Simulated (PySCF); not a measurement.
## Telling isomers of C$_{5}$H$_{8}$F$_{3}$N apart by NMR

Fast rotation and ring inversion assumed for equivalent nuclei, a single conformation, isolated molecule, non-relativistic. σ from GIAO-PBE0/pcSseg-1; geometry: GFN2-xTB; PySCF 2.14.0 with density-fitted response routines.

Shifts are taken against calculated references (same method and geometry level): 1H (σref 31.72), 13C (σref 186.93) vs TMS. Splittings of carbon signals by F and P are missing where no couplings were computed. Where no couplings were computed, multiplicities follow the n + 1 count of equivalent neighbours, and m marks all less simple cases (inequivalent or close neighbours, rings, F or P nearby). Shifts are as computed. Against solution values, carbons near 30 ppm lie about +3 ppm off and those near 130 ppm about +5 ppm (rms about the fit 2.1 ppm; single classes can miss by 10 ppm). Of 1328 compounds with measured shifts, 309 miss one by over three times the rms of a fit or turn the order of signals round; such compounds aren't used in these exercises. Signals without a measured value on file couldn't be tested in this way; 1H shifts scatter by 0.2 ppm about their fit, and single ones miss by 0.5 ppm. OH and NH positions are gas-phase values without hydrogen bonding to other molecules.

(1) Tabulate the signals of `CC(C)=NCC(F)(F)F`, `CN[C@H](C)C(F)=C(F)F` and their relative energies.

(2) What is the quickest way to tell CC(C)=NCC(F)(F)F from CN[C@H](C)C(F)=C(F)F?

## Answers

(1) 
```json
{"SMILES": "CC(C)=NCC(F)(F)F", "carbon types": "2×C 1×CH2 2×CH3", "δC": "176.7, 134.8, 56.9, 33.7, 19.0", "δH": "3.61 (m, 2H), 2.24 (s, 3H), 1.79 (s, 3H)", "E rel. (kcal/mol)": "0.0"}
{"SMILES": "CN[C@H](C)C(F)=C(F)F", "carbon types": "2×C 1×CH 2×CH3", "δC": "167.2, 136.2, 56.8, 36.4, 20.6", "δH": "3.32 (m, 1H), 2.59 (s, 3H), 1.44 (d, 3H), 0.42 (br s, 1H)", "E rel. (kcal/mol)": "34.0"}
```

Energies are electronic energies at PBE0/pcSseg-1 on these geometries, without zero-point or thermal terms, each for the one conformer computed, which needn't be the lowest.

(2) Both give the same number of carbon signals, but DEPT or the intensities differ. The first has an sp3 CH2 bonded to N at 56.9 ppm, the second an allylic sp3 CH bonded to N at 56.8 ppm. Their most deshielded carbons lie at 176.7 and 167.2 ppm.

Run times: of two timed runs behind this (PBE0/pcSseg-1 NMR shielding; inputs of 17 atoms), the shorter took 26 s of wall time and the longer 87 s, on one thread of Arm Neoverse V2 (where recorded). Some hosts were shared with other jobs, which can slow a run.
